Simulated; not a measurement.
Reactions of CH7BSi, SMILES `CB[SiH3]`.

Gas-phase electronic energies from the program, PBE0-D4/def2-TZVP geometries. CCSD(T)/CBS is the MP2 limit (def2-TZVPP, def2-QZVPP) plus CCSD(T) − MP2 in def2-TZVPP, frozen cores. This one scheme is used for every species. DFT in def2-TZVPP. Open shells (•) are unrestricted, without spin–orbit coupling. One conformer a species, not always the lowest.

```tsv
reaction	CCSD(T)/CBS(def2) (eV)
`CB[SiH3]` + `BNC` → `BN(C)BC` + SiH₄	?
`CB[SiH3]` + `NBN` → `CBNBN` + SiH₄	-1.54
`CB[SiH3]` + H–F → `FB[SiH3]` + CH₄	-1.37
`CB[SiH3]` + `FCCCl` → `FCC([SiH3])Cl` + `BC`	-0.06
`CB[SiH3]` + `[SiH3]S` → `[SiH3]BS[SiH3]` + CH₄	?
`CB[SiH3]` + `[OH]`• → `C[B][SiH3]`• + H₂O	-0.93
`CB[SiH3]` + `CN[SiH3]` → `CN([SiH3])B[SiH3]` + CH₄	?
`CB[SiH3]` + `OC(O)=S` → `OC(=S)O[SiH3]` + `BC`	-1.18
`CB[SiH3]` + `CC(N)S` → `CC(N)([SiH3])S` + `BC`	-0.16
```

(1) Fill in the missing values. (Estimate.)

Largest T1 diagnostic: 0.016, for `OC(O)=S`.

Answers

(1) Computed: `CB[SiH3]` + `BNC` → `BN(C)BC` + SiH₄: -1.23 eV; `CB[SiH3]` + `[SiH3]S` → `[SiH3]BS[SiH3]` + CH₄: -1.07 eV; `CB[SiH3]` + `CN[SiH3]` → `CN([SiH3])B[SiH3]` + CH₄: -1.55 eV.

Wall times of runs on species here (2 to 15 atoms): PBE0-D4/def2-TZVPP single point (23 runs), 0.15 to 5.5 s each; PBE0-D4/def2-TZVP vibrational analysis (17 runs), 0.8 s to 3.2 min each. They ran on 2 to 4 threads of various AMD EPYC, Arm Neoverse and Intel Xeon processors (where recorded). Some hosts were shared with other jobs. The program was a development build.
